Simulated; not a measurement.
Input (BHLYP/def2-TZVPD):

Input:
```yaml
crystal:
  periodic: [false, false, false]
  atoms:
    - {symbol: C, position_ang: [-1.67323436, -0.00554951, -0.04317373]}
    - {symbol: I, position_ang: [0.27297455, 0.00090536, 0.00704344]}
    - {symbol: H, position_ang: [-2.21653840, 0.93356701, -0.08444468]}
    - {symbol: H, position_ang: [-2.21170666, -0.94825390, -0.02981539]}
basis:
  gaussian:
    orbitals: def2-TZVPD
hamiltonian:
  xc: {name: BHLYP}
total_charge: 1
output: {forces: true}
```

Output:

```
WARN dft: RAYON_NUM_THREADS=1 ignored (pool sized by the plan → 1); use --threads N
Functional definition: BHLYP
integrals: 0.03 GiB planned
825 factors; their error is unknown
mean field: 0.34 GiB planned
mean field evaluation 1: about -9149.7795 eV, gradient 5.9e1 eV
mean field evaluation 2: about -9141.8942 eV, gradient 7.9e1 eV
mean field evaluation 4: about -9158.3137 eV, gradient 2.9e0 eV
mean field evaluation 8: about -9158.8144 eV, gradient 1.3e0 eV
mean field evaluation 16: about -9158.8159 eV, gradient 2.4e-5 eV
mean field -9158.81593776 eV, -336.5802776443 hartree, gradient 2.5e-5 eV, S^2 0.000000; 0 other end points of the search recorded, 0 dependent functions left out
the calculation of the forces begins
reference -9158.81606044 eV, -336.5802821528 hartree; 16, 16 occupied and 98, 98 virtual orbitals, 825 factors
Total energy: -9158.81606044 eV, -336.5802821528 hartree
Atom 0 at    -1.673234    -0.005550    -0.043174 Å, force     0.187740     0.000623     0.004844 eV/Å
Atom 1 at     0.272975     0.000905     0.007043 Å, force    -0.406306    -0.001348    -0.010484 eV/Å
Atom 2 at    -2.216538     0.933567    -0.084445 Å, force     0.109893    -0.237243     0.009717 eV/Å
Atom 3 at    -2.211707    -0.948254    -0.029815 Å, force     0.108673     0.237967    -0.004078 eV/Å
Dipole moment:    -0.723852    -0.002401    -0.018677 e Å
```
